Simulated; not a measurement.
`[OH][Al]([Cl])[Br]` + `FC(F)(F)C1=CC(C(F)(F)F)=[O+][Al-]([Cl])([Cl])[O]1` → `[OH][Al-]1([Cl])[O]C(C(F)(F)F)=CC(C(F)(F)F)=[O+]1` + `[Cl][Al]([Cl])[Br]`  (redistribution)

Program: an electronic-structure code. Geometries: PBE0-D4/def2-TZVP. ΔE: electronic, gas phase. CCSD(T)/CBS adds triple-zeta CCSD(T) − MP2 to the extrapolated MP2 energy (def2 sets, frozen cores). DFT in def2-TZVPP. For Br outer-core shells are correlated without core-valence functions, which leaves a few kJ/mol of doubt a bond. Scalar relativity is left out up to krypton. Each species was taken in one conformer, which may not be the lowest.

| species | r2SCAN energy (Eh) |
| --- | --- |
| `[OH][Al]([Cl])[Br]` | -3352.76739 |
| `FC(F)(F)C1=CC(C(F)(F)F)=[O+][Al-]([Cl])([Cl])[O]1` | -2103.67924 |
| `[OH][Al-]1([Cl])[O]C(C(F)(F)F)=CC(C(F)(F)F)=[O+]1` | -1719.30482 |
| `[Cl][Al]([Cl])[Br]` | -3737.13749 |

(1) Work out ΔE.

Largest T1 diagnostic among the species: 0.015.

## Answers

(1) ΔE = (-1719.30482) + (-3737.13749) − (-3352.76739) − (-2103.67924) = 0.00432 Eh = +11.3 kJ/mol. CCSD(T)/CBS gives +11.1 kJ/mol.

Leaving LDA and LC-ωPBE aside and taking each functional with its dispersion term where it has one, the values, not all of them listed here, spread over 1.4 kJ/mol, from PBE-D4 to B97M-V.

Wall times of runs on species here (4 to 18 atoms): LC-wPBE/def2-TZVPP single point (2 runs), 2.6 to 2.7 s each on one NVIDIA H100 GPU, with 10 to 11 threads; PBE0-D4/def2-TZVP vibrational analysis (2 runs), 66 s to 2.7 min each on 2 threads. The processor was AMD EPYC 7R13 (where recorded). Some hosts were shared, so the times are rough. The program was a development build.
